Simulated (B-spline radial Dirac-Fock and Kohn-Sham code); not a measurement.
## Levels of muonic ²⁰⁵Fr

Nucleus: ²⁰⁵Fr, Fermi distribution (skin thickness 2.3 fm), rms radius 5.5609 fm (measured, Angeli and Marinova 2013).

Input file task.json (cfg lists n, l and occupation; rrms is the nuclear radius in fm):

```json
{"items": [{
  "Z": 87,
  "q": 0,
  "cfg": [[1, 0, 2], [2, 0, 2], [2, 1, 6], [3, 0, 2], [3, 1, 6], [3, 2, 10], [4, 0, 2], [4, 1, 6], [4, 2, 10], [4, 3, 14], [5, 0, 2], [5, 1, 6], [5, 2, 10], [6, 0, 2], [6, 1, 6], [7, 0, 1]],
  "A": 205,
  "rrms": 5.5609,
  "do": "muonic",
  "nuclei": [[205, 204.998594, 5.5609, "measured", "fermi"]]
}]}
```

Command: `python xray2_run.py task.json out`

Calculated with a radial finite-basis atomic code, using the Dirac equation of a negative muon with reduced mass in the field of a spherical finite nucleus, with the Uehling potential to all orders; nuclear polarisation, deformation, hyperfine structure, self-energy, higher-order vacuum polarisation, relativistic recoil and electron screening are left out.

```
level  binding (keV)  point nucleus, no QED (keV)  vacuum polarisation (keV)  ⟨r⟩ (fm)
1s1/2          11500                        24010                     72.381       8.0
2s1/2           3983                         6184                     21.619      23.3
2p1/2           5389                         6184                     36.569      14.6
2p3/2           5176                         5462                     33.714      15.3
3s1/2           1965                         2664                      8.538      47.5
3p1/2           2400                         2664                     12.308      36.2
3p3/2           2346                         2449                     11.718      37.0
3d3/2           2454                         2449                     12.369      29.3
3d5/2           2401                         2392                     11.527      30.3
4d3/2           1376                         1374                      5.382      59.2
4d5/2           1354                         1350                      5.067      60.4
4f5/2           1355                         1350                      4.475      51.5
4f7/2           1343                         1339                      4.333      52.2
```

Question: By how much does the finite nuclear size lower the 1s binding energy?

Answer: By 12580 keV, 52.40 % of the point-nucleus value (point value plus vacuum polarisation less the binding energy). The 1s orbit has ⟨r⟩ = 8.0 fm.
